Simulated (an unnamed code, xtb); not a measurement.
One start, two levels: hexafluorodisilane (intended: SMILES F[Si](F)(F)[Si](F)(F)F), torsions set: F1-Si2-Si5-F6 = 120 deg.

```xyz
8

F     -0.1999     0.5499    -2.2104
Si     0.0358     0.8901    -0.6841
F     -1.0390     2.0048    -0.3564
F      1.4171     1.6612    -0.6804
Si    -0.0394    -0.8871     0.6864
F      1.2925    -1.1478     1.4996
F     -1.1690    -0.8053     1.7916
F     -0.2976    -2.2658    -0.0461
```
Charge 0, spin multiplicity 1.

With GFN2-xTB (xtb 6.7.1) the first stationary point (not proven a minimum (small imaginary modes left: 14i cm⁻¹)) lies 0.06 kJ/mol below the start; the intended bonds are there; point group D3h (the eclipsed form of the start, held by symmetry).

Question: What does PBE0/def2-TZVP, restricted (unnamed code) give from the same start?

Answer: The same connectivity: the first stationary point (minimum) lies 24.64 kJ/mol below the start; the intended bonds are there; point group D3d (staggered). Most of this drop is relaxation of bond lengths and angles while the molecule is still nearly eclipsed; the later twist to staggered, which only small numerical asymmetries set off from a D3h start, adds a small part.
Bonds (Å): F1–Si2 1.574, Si2–F3 1.574, Si2–F4 1.574, Si2–Si5 2.332, Si5–F6 1.574, Si5–F7 1.574, Si5–F8 1.574; angles (°): F1–Si2–F3 108.3, F1–Si2–F4 108.3, F1–Si2–Si5 110.7, F3–Si2–F4 108.3, F3–Si2–Si5 110.6, F4–Si2–Si5 110.6, Si2–Si5–F6 110.7, Si2–Si5–F7 110.6, Si2–Si5–F8 110.6, F6–Si5–F7 108.3, F6–Si5–F8 108.3, F7–Si5–F8 108.3.  Bonds are judged by distance (1.2 times the sum of covalent radii, 1.32 for bridging hydrogen, 1.5 where pieces are held stiffly; atoms across a flat four-ring of two O, N, S or halogen bridges, and doubly bridged s-block atoms, are not joined).
